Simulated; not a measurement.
`[Cl][InH2]` + `CCO` → `CC[O][InH2]` + HCl  (ligand exchange at the In–Cl bond)

Calculated with an electronic-structure code (gas phase, PBE0-D4/def2-TZVP geometries, no zero-point term in ΔE). CCSD(T)/CBS adds triple-zeta CCSD(T) − MP2 to the extrapolated MP2 energy (def2 sets, frozen cores). This one scheme is used for every species. Elements past krypton have def2 core potentials. For In outer-core shells are correlated without core-valence functions, which leaves a few kJ/mol of doubt a bond. Each species was taken in one conformer, which may not be the lowest.

`[Cl][InH2]`:

```xyz
4

Cl    1.978    0.185    0.626
In   -0.247   -0.023   -0.078
H    -1.094   -1.225    0.785
H    -0.637    1.063   -1.333
```

`CCO`:

Z-matrix (Å, degrees):
```
C
C 1 1.513
H 1 1.092 2 110.6
H 1 1.093 2 110.8 3 120.4
H 1 1.095 2 111.1 3 -120.1
O 2 1.413 1 112.9 3 56.8
H 2 1.099 1 110.2 3 -178.8
H 2 1.093 1 110.3 3 -60.9
H 6 0.961 2 108.2 1 58.8
```

`CC[O][InH2]`:

Z-matrix (Å, degrees):
```
C
C 1 1.514
H 1 1.095 2 111.3
H 1 1.094 2 110.5 3 119.7
H 1 1.094 2 111.4 3 -120.6
O 2 1.397 1 115.5 3 59.8
H 2 1.100 1 108.9 3 -177.7
H 2 1.100 1 108.9 3 -62.4
In 6 1.986 2 131.2 1 3.0
H 9 1.707 6 107.5 2 -179.7
H 9 1.710 6 118.9 2 0.4
```

HCl:

```xyz
2

Cl    0.186   -0.026   -0.611
H    -0.186    0.026    0.611
```

```csv
species,SCS-MP2/def2-TZVPP energy (Eh)
`[Cl][InH2]`,-650.37647
`CCO`,-154.75003
`CC[O][InH2]`,-344.78786
HCl,-460.30218
```

Question: Work out ΔE.

Answer: ΔE = (-344.78786) + (-460.30218) − (-650.37647) − (-154.75003) = 0.03646 Eh = +95.7 kJ/mol. CCSD(T)/CBS gives +93.1 kJ/mol.

Question: What do rigid-rotor, harmonic-oscillator terms from PBE0-D4/def2-TZVP frequencies (298.15 K, 1 bar) make of the CCSD(T)/CBS value? (An estimate is asked.)

Answer: The calculation gave: ΔZPE = -12.4 kJ/mol, ΔH = +83.5 kJ/mol, ΔS = -7 J/(mol·K), ΔG = +85.6 kJ/mol. Modes under 50 cm⁻¹ make the entropy rough.

Largest T1 diagnostic among the species: 0.016.

In def2-TZVPP, CCSD(T) changes the Hartree–Fock value by −32.9 kJ/mol (the triples alone add −4.9 kJ/mol) and MP2 changes it by −32.1 kJ/mol. The D4 term adds −6.9 kJ/mol with B3LYP and −3.9 kJ/mol with PBE0; it sums over pairs of atoms, weighted by their polarisabilities, and B3LYP, whose exchange is more repulsive, gets the larger term.

B3LYP here is the variant with VWN-RPA as its local correlation; programs differ in this.

Wall times of runs on species here (2 to 11 atoms): PBE0-D4/def2-TZVPP single point (4 runs), 0.2 to 4.4 s each on 2 to 4 threads; PBE0-D4/def2-TZVP relaxation (4 runs), 0.65 to 29 s each on 2 to 4 threads; CCSD(T)/def2-TZVPP single point (4 runs), 0.25 to 32 s each on 2 to 4 threads, plus one NVIDIA H100 GPU for one of the runs; PBE0-D4/def2-TZVP vibrational analysis (4 runs), 1.5 s to 5.3 min each on 2 to 4 threads. The processor was Arm Neoverse V1 (where recorded). Some hosts and some GPUs were shared, so the times are rough. The program was a development build.
